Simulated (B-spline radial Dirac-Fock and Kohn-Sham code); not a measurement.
## Ds¹⁰⁶⁺: scattering cross sections and density moments

System: the Ds¹⁰⁶⁺ ion, configuration 1s2 2s2 (predicted ground configuration).

The computed values come from a B-spline atomic structure program: Dirac-Fock orbitals of the configuration average with a finite nucleus.

- Sum of ⟨r⟩: 0.1011 bohr
- Sum of ⟨r²⟩: 0.004312 bohr²
- Sum of ⟨1/r⟩: 454.08 per bohr
- Langevin diamagnetic susceptibility: -0.00342 × 10⁻⁶ cm³/mol
- Lamb shielding (α²/3)Σ⟨1/r⟩: 8060 ppm

Coherent scattering is the Thomson cross section weighted by f₀², without anomalous dispersion; incoherent scattering is Klein-Nishina weighted by S. The Lamb formula is the non-relativistic shielding expression. Electron correlation is left out. A dash stands where the photon energy is too low for the impulse approximation behind that column.

```
hν (keV)  coherent (b)  incoherent (b)  incoherent per electron (b)
       1         10.64               –                            –
       5         10.63               –                            –
      10         10.59               –                            –
 17.4793         10.48               –                            –
     100         7.101               –                            –
     200         3.985               –                            –
     500         1.464          0.8071                        0.202
    1000        0.5192          0.7081                        0.177
```

Incoherent scattering overtakes coherent scattering between 500 and 1000 keV.
